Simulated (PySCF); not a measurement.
# Structure elucidation problem

An unknown has the formula C₆H₁₄Si₃. Its calculated NMR data are:

¹H NMR (400 MHz, computed): δ 6.12 (m, 1H), 6.02 (m, 1H), 3.55 (s, 6H), 2.15 (s, 3H), 1.91 (s, 3H).

¹³C{¹H} NMR (computed): δ 150.2 (C), 134.6 (CH2), 118.8 (C), 82.6 (C), 27.3 (CH3), 6.5 (CH3).

Fast rotation and ring inversion assumed for equivalent nuclei, isolated molecule, a single conformation, relativity neglected. Geometry from GFN2-xTB; NMR shieldings at PBE0/pcSseg-1/GIAO; PySCF 2.14.

Referencing at the same level of theory: ¹H (σ = 31.72 ppm), ¹³C (σ = 186.93 ppm) vs TMS.

**Question.** Choose the structure that fits.
A. C[SiH2]C#C[C@@H]1[SiH2]C[Si@@H]1C
B. C=C[SiH2]/C=C(/C=C)[SiH2][SiH3]
C. C=C[SiH2]/C=C(\C=C)[SiH2][SiH3]
D. C#C[C@@H]1[SiH2]C[SiH2][C@H](C)[SiH2]1
E. C=C(C)[Si]([SiH3])([SiH3])C#CC

**Answer.** E. 

- Rings plus π bonds: 3 (no ring in the answer).
- 6 carbon signals for 6 carbons: no two carbons are equivalent.
- Carbon types of the structure: 3 × C, 1 × CH2, 2 × CH3, leaving 6 H on heteroatoms.
- δC 150.2: fully substituted alkene carbon; as expected for a trigonal carbon in a double bond.
- δC 134.6: terminal =CH2 carbon; the olefinic region.
- δC 118.8, 82.6: alkyne carbon.
- δC 27.3: allylic methyl carbon; aliphatic region, no heteroatom directly attached.
- δC 6.5: propargylic methyl carbon; aliphatic region, no heteroatom directly attached.

The others: C#C[C@@H]1[SiH2]C[SiH2][C@H](C)[SiH2]1 would give 12 signals for carbon-bound and other non-exchanging H, not 5; C=C[SiH2]/C=C(\C=C)[SiH2][SiH3] would give 10 signals for carbon-bound and other non-exchanging H, not 5; C[SiH2]C#C[C@@H]1[SiH2]C[Si@@H]1C would give 10 signals for carbon-bound and other non-exchanging H, not 5; C=C[SiH2]/C=C(/C=C)[SiH2][SiH3] would give 10 signals for carbon-bound and other non-exchanging H, not 5.

Shifts are as computed. Against solution values, carbons near 30 ppm lie about +3 ppm off and those near 130 ppm about +5 ppm. Of 1309 compounds with measured shifts, 239 miss one by over three times the rms of a fit or turn the order of signals round; such compounds aren't used in these exercises. No couplings were computed; multiplicities are counted from neighbouring protons, with m where these are inequivalent, close in shift, in a saturated or five-membered ring or joined by F or P, and br s for small geminal =CH2 splittings.

Timing: 5 timed runs behind this (PBE0/pcSseg-1 NMR shielding; inputs of 23 atoms) needed 1.8 to 2.2 min of wall time each (median 1.9 min), on one thread of Arm Neoverse N1. The hosts were shared with other jobs, which can slow a run.
